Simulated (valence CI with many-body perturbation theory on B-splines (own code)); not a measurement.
**E1 line list for Th LIX**

Calculated by configuration interaction combined with many-body perturbation theory (CI+MBPT): four valence electrons over a frozen Dirac-Fock core [Ar] 3d10, a basis of 11 s, 11 p, 10 d, 8 f, 5 g, 2 h functions for each j, with the one-electron correlation potential Σ1 (screened to all orders), the two-electron term Σ2, the three-electron term Σ3, Breit, model QED; selected single and double excitations, second order for the rest, scaled by the run's own slope (own B-spline code, finite nucleus).

The last digits are not significant, and no measured levels were compared; by estimate large intervals hold to a few tenths of a per cent, small ones and those within an open d or f shell to about a per cent. Among the levels kept, up to 430 cm⁻¹ of a level comes from second order outside the variational space, and about a tenth of that is noise between levels of different J, which matters for small intervals.

Lines 1 to 50 of 575 in falling wavelength, among levels below 1263.2 eV, chosen from the strongest by gf and those to the six lowest levels. Wavelengths and rates use the calculated energies. Electric multipoles are in the length gauge, E1 and E2 with the static RPA response of the core. Weak lines are less certain than strong ones. Lines between different terms over intervals too small for the method are left out, as are lines whose strength nearly cancels. Where a level lies close to another of its J and parity, the split of strength between their lines is uncertain. The highest levels of a list are the least certain.

Levels are named by their leading jj configuration (3d3/2^4 stands for four electrons in 3d with j = 3/2), which in mixed levels can hold well under half, so a name can repeat and another be missing. Letters in brackets count levels of one name in rising energy.

| λ vac (Å) | Upper | Lower | A (s⁻¹) | S (a.u.) |
| --- | --- | --- | --- | --- |
| 108.7 | (4s 4p1/2 4d3/2^2) J=3 | (4s^2 4d3/2^2) J=2 | 1.54e+10 | 6.84e-02 |
| 102.8 | (4s^2 4p3/2^2) J=2 | (4s 4p1/2^2 4p3/2) J=1 | 1.04e+08 | 2.78e-04 |
| 101.4 | (4s 4p1/2 4p3/2 4d3/2) J=4 | (4s^2 4p3/2 4d3/2) J=3 | 1.89e+10 | 8.76e-02 |
| 100.6 | (4s 4p1/2 4d3/2 4d5/2) J=5 | (4s^2 4d3/2 4d5/2) J=4 | 2.20e+10 | 1.22e-01 |
| 96.72 | (4s 4p1/2 4p3/2 4f7/2) J=5 [a] | (4s^2 4p3/2 4f7/2) J=4 [a] | 9.88e+09 | 4.86e-02 |
| 96.55 | (4s 4p1/2 4p3/2 4f5/2) J=4 [b] | (4s^2 4p3/2 4f5/2) J=3 | 1.33e+10 | 5.32e-02 |
| 94.05 | (4s 4p1/2 4p3/2 4f7/2) J=5 [b] | (4s^2 4p3/2 4f7/2) J=4 [a] | 1.38e+10 | 6.23e-02 |
| 94.04 | (4s 4p1/2 4d3/2 4d5/2) J=3 [b] | (4s^2 4d3/2 4d5/2) J=3 | 1.68e+10 | 4.82e-02 |
| 94.03 | (4s 4p1/2 4d5/2^2) J=5 | (4s^2 4d5/2^2) J=4 | 2.95e+10 | 1.33e-01 |
| 93.43 | (4s 4p1/2 4p3/2 4f7/2) J=6 | (4s^2 4p3/2 4f7/2) J=5 | 3.18e+10 | 1.66e-01 |
| 92.55 | (4s 4p1/2 4p3/2 4f7/2) J=5 [c] | (4s^2 4p3/2 4f7/2) J=4 [b] | 2.68e+10 | 1.16e-01 |
| 92.51 | (4s 4p1/2 4p3/2 4d5/2) J=5 | (4s^2 4p3/2 4d5/2) J=4 | 2.78e+10 | 1.20e-01 |
| 91.82 | (4s 4p1/2^2 4p3/2) J=2 | (4s^2 4p1/2 4p3/2) J=2 | 2.23e+10 | 4.26e-02 |
| 91.08 | (4s 4p1/2 4d5/2^2) J=3 [a] | (4s^2 4d5/2^2) J=2 | 3.23e+10 | 8.44e-02 |
| 91.01 | (4p1/2^2 4p3/2 4d5/2) J=4 | (4s 4p1/2 4p3/2 4d5/2) J=3 [c] | 1.99e+10 | 6.67e-02 |
| 90.76 | (4s 4p1/2 4p3/2 4f5/2) J=4 [a] | (4s^2 4d3/2 4d5/2) J=4 | 1.53e+10 | 5.09e-02 |
| 90.73 | (4s 4p1/2 4p3/2 4f5/2) J=4 [d] | (4s^2 4p3/2 4f7/2) J=4 [b] | 1.34e+10 | 4.45e-02 |
| 90.69 | (4s 4p1/2 4p3/2 4d5/2) J=4 [c] | (4s^2 4p3/2 4d5/2) J=3 | 1.92e+10 | 6.36e-02 |
| 90.48 | (4s 4p1/2^2 4f5/2) J=3 | (4s^2 4p1/2 4f5/2) J=2 | 3.44e+10 | 8.80e-02 |
| 90.48 | (4s 4p1/2 4p3/2^2) J=3 | (4s^2 4p3/2^2) J=2 | 2.64e+10 | 6.75e-02 |
| 90.34 | (4p1/2^2 4p3/2 4d5/2) J=3 | (4s 4p1/2 4p3/2 4d5/2) J=2 [d] | 2.37e+10 | 6.04e-02 |
| 90.22 | (4s 4p1/2^2 4d5/2) J=3 | (4s^2 4p1/2 4d5/2) J=3 | 2.36e+10 | 5.99e-02 |
| 89.38 | (4s 4p1/2^2 4d5/2) J=3 | (4s^2 4p1/2 4d5/2) J=2 | 3.31e+10 | 8.15e-02 |
| 88.84 | (4s 4p1/2 4p3/2 4f5/2) J=3 [b] | (4s^2 4p3/2 4f5/2) J=3 | 1.92e+10 | 4.65e-02 |
| 88.73 | (4s^2 4p3/2^2) J=2 | (4s 4p1/2^2 4p3/2) J=2 | 1.09e+08 | 1.88e-04 |
| 88.62 | (4p1/2^2 4p3/2 4d5/2) J=3 | (4s 4p1/2 4p3/2 4d5/2) J=3 [d] | 2.75e+10 | 6.61e-02 |
| 88.38 | (4s 4p1/2^2 4f7/2) J=4 | (4s^2 4p1/2 4f7/2) J=4 | 2.69e+10 | 8.26e-02 |
| 88.17 | (4s 4p1/2^2 4f7/2) J=4 | (4s^2 4p1/2 4f7/2) J=3 | 4.50e+10 | 1.37e-01 |
| 88.16 | (4s 4p1/2^2 4p3/2) J=2 | (4s^2 4p1/2 4p3/2) J=1 | 2.54e+10 | 4.30e-02 |
| 88.09 | (4s 4p1/2 4p3/2 4d3/2) J=3 [c] | (4s^2 4p3/2 4d3/2) J=3 | 3.17e+10 | 7.49e-02 |
| 88.04 | (4s 4p1/2 4p3/2 4f7/2) J=4 [b] | (4s^2 4p3/2 4f7/2) J=4 [a] | 2.05e+10 | 6.22e-02 |
| 87.65 | (4s 4p1/2 4d5/2^2) J=2 [b] | (4s^2 4d5/2^2) J=2 | 3.49e+10 | 5.80e-02 |
| 87.16 | (4s 4p1/2^2 4d3/2) J=1 | (4s^2 4p1/2 4d3/2) J=2 | 5.18e+10 | 5.08e-02 |
| 86.98 | (4p1/2^2 4p3/2 4d5/2) J=4 | (4s 4p1/2 4p3/2 4d5/2) J=4 [b] | 1.66e+10 | 4.86e-02 |
| 86.60 | (4s 4p1/2 4p3/2 4d5/2) J=2 [c] | (4s^2 4p3/2 4d5/2) J=1 | 3.47e+10 | 5.57e-02 |
| 86.59 | (4p1/2^2 4p3/2 4d3/2) J=2 | (4s 4p1/2 4p3/2 4d3/2) J=2 [b] | 3.13e+10 | 5.01e-02 |
| 86.57 | (4s 4p1/2 4d5/2^2) J=4 [b] | (4s^2 4d5/2^2) J=4 | 3.18e+10 | 9.17e-02 |
| 86.25 | (4p1/2^2 4p3/2 4d3/2) J=3 | (4s 4p1/2 4p3/2 4d3/2) J=3 [c] | 4.02e+10 | 8.91e-02 |
| 86.24 | (4s 4p1/2^2 4f5/2) J=2 | (4s^2 4p1/2 4f5/2) J=3 | 5.27e+10 | 8.34e-02 |
| 85.57 | (4s 4p1/2^2 4f7/2) J=3 | (4s^2 4p1/2 4f7/2) J=4 | 5.24e+10 | 1.13e-01 |
| 85.49 | (4s 4p1/2 4p3/2 4d5/2) J=2 [b] | (4s^2 4p3/2 4d5/2) J=2 | 2.90e+10 | 4.47e-02 |
| 85.39 | (4s 4p1/2^2 4f5/2) J=3 | (4s^2 4p1/2 4f5/2) J=3 | 3.19e+10 | 6.87e-02 |
| 84.71 | (4s 4p1/2 4d5/2^2) J=3 [b] | (4s^2 4d5/2^2) J=4 | 4.25e+10 | 8.93e-02 |
| 84.36 | (4s 4p1/2 4p3/2 4f7/2) J=3 [e] | (4s^2 4p3/2 4f7/2) J=2 | 4.19e+10 | 8.69e-02 |
| 84.35 | (4p1/2^2 4p3/2 4d5/2) J=1 | (4s 4p1/2 4p3/2 4d5/2) J=2 [c] | 6.00e+10 | 5.33e-02 |
| 84.15 | (4s 4p1/2 4d3/2 4d5/2) J=3 [d] | (4s^2 4d3/2 4d5/2) J=4 | 2.24e+10 | 4.61e-02 |
| 84.07 | (4s 4p1/2^2 4d3/2) J=2 | (4s^2 4p1/2 4d3/2) J=2 | 3.72e+10 | 5.45e-02 |
| 83.89 | (4s 4p1/2 4p3/2 4f7/2) J=4 [c] | (4s^2 4p3/2 4f7/2) J=4 [b] | 2.08e+10 | 5.46e-02 |
| 83.82 | (4p1/2^2 4p3/2 4d5/2) J=2 | (4s 4p1/2 4p3/2 4d5/2) J=2 [b] | 4.14e+10 | 6.01e-02 |
| 83.80 | (4s 4p1/2 4p3/2 4f5/2) J=2 [c] | (4s^2 4p3/2 4f5/2) J=1 | 3.24e+10 | 4.71e-02 |

A run of the calculation behind this needed 2.7 min of wall time on one thread of Arm Neoverse V2. The host was shared with other jobs, which can slow a run.
